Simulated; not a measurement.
Consider the formal exchange of groups at the Hf–C bond: `C#[C][Hf]([OH])([F])[F]` + `NCSS` → `[OH][Hf]([F])([F])[SH]` + `C#CSCN`.

Program: an electronic-structure code. Geometries: PBE0-D4/def2-TZVP. ΔE: electronic, gas phase. CCSD(T)/CBS adds triple-zeta CCSD(T) − MP2 to the extrapolated MP2 energy (def2 sets, frozen cores). DFT in def2-TZVPP. HSE06 is defined as in plane-wave codes. def2 core potentials past Kr. For Hf outer-core shells are correlated without core-valence functions, which leaves a few kJ/mol of doubt a bond. One conformer a species, not always the lowest.

```
             level  ΔE (eV)
              BLYP    -0.61
              PBE0    -0.69
             HSE06    -0.69
SCS-MP2/def2-QZVPP    -0.60
```

Problem. What does CCSD(T)/CBS give? (An estimate is asked.)

Solution. The program gave: -0.59 eV. The listed levels differ from it by -0.02, -0.10, -0.10, -0.01 eV.

Largest T1 diagnostic among the species: 0.016.

In def2-TZVPP, CCSD(T) changes the Hartree–Fock value by −0.04 eV (the triples alone add −0.01 eV) and MP2 changes it by −0.12 eV. At CCSD(T), def2-SVP lies −0.16 eV from the extrapolated value and def2-TZVPP −0.03 eV.

CCSD(T)/CBS has its own doubt, a few kJ/mol and more with outer-core shells, so smaller differences from it don't rank the levels.

Wall times of runs on species here (7 to 10 atoms): PBE0-D4/def2-TZVPP single point (4 runs), 2.8 to 3.4 s each; MP2/def2-QZVPP single point (4 runs), 9.5 to 23 s each; PBE0-D4/def2-TZVP relaxation (4 runs), 33 to 67 s each; CCSD(T)/def2-TZVPP single point (4 runs), 82 s to 4.4 min each. They ran on 2 to 4 threads of Arm Neoverse V2 (where recorded). Some hosts were shared with other jobs. The program was a development build.
